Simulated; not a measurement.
Reactions of `[BH2][GeH]([CH3])[NH2]`.

Gas-phase electronic energies from the program, PBE0-D4/def2-TZVP geometries. CCSD(T)/CBS adds triple-zeta CCSD(T) − MP2 to the extrapolated MP2 energy (def2 sets, frozen cores). This one scheme is used for every species, atoms too. No spin–orbit coupling; open shells (•) take unrestricted orbitals. Spin–orbit coupling would lower the free atoms: a little for B, C; clearly for Ge. For Ge outer-core shells are correlated without core-valence functions, so the limit isn't a true one: a few kJ/mol of doubt a bond, and 10 to 20 or more in all where bonds break to atoms. Scalar relativity is left out up to krypton. One conformer a species, not always the lowest.

| reaction | MP2/CBS(def2) (kcal/mol) | HF/CBS(def2) (kcal/mol) | CCSD(T)/CBS(def2) (kcal/mol) |
| --- | --- | --- | --- |
| `[BH2][GeH]([CH3])[NH2]` + CH₄ → `[BH2][GeH]([CH3])[CH3]` + NH₃ | 4.4 | 6.9 | 4.3 |
| `[BH2][GeH]([CH3])[NH2]` → BH₃ + `[CH3][Ge][NH2]` | 17.2 | 11.8 | 16.2 |
| `[BH2][GeH]([CH3])[NH2]` + H–F → `[BH2][GeH]([CH3])[F]` + NH₃ | -14.2 | -20.6 | -15.1 |
| `[BH2][GeH]([CH3])[NH2]` + HCl → `[CH3][GeH]([NH2])[Cl]` + BH₃ | -28.0 | -32.1 | -26.0 |
| `[BH2][GeH]([CH3])[NH2]` + H–F → `[CH3][GeH]([NH2])[F]` + BH₃ | -23.6 | -32.0 | -22.9 |
| `[BH2][GeH]([CH3])[NH2]` + H₂S → `[CH3][GeH]([NH2])[SH]` + BH₃ | -18.3 | -19.0 | -16.2 |
| `[BH2][GeH]([CH3])[NH2]` → `B[CH2][GeH2][NH2]` | -10.3 | -8.0 | -9.2 |
| `[BH2][GeH]([CH3])[NH2]` → B• + C• + Ge• + 8 H• + N• | 951.5 | 698.1 | 948.8 |
| `[BH2][GeH]([CH3])[NH2]` + `C=O` → `[CH3][GeH]([NH2])[CH]=O` + BH₃ | 0.6 | 0.3 | 1.3 |
| `[BH2][GeH]([CH3])[NH2]` + NH₃ → `[CH3][GeH]([NH2])[NH2]` + BH₃ | -7.6 | -10.2 | -6.2 |

Largest T1 diagnostic: 0.015, for `C=O`.

Wall times of runs on species here (2 to 13 atoms): PBE0-D4/def2-TZVP vibrational analysis (11 runs), 1.2 s to 2.5 min each; PBE0-D4/def2-TZVP relaxation (17 runs), 0.6 s to 5.6 min each. They ran on 2 to 4 threads of various AMD EPYC, Arm Neoverse and Intel Xeon processors (where recorded). Some hosts were shared with other jobs. The program was a development build.
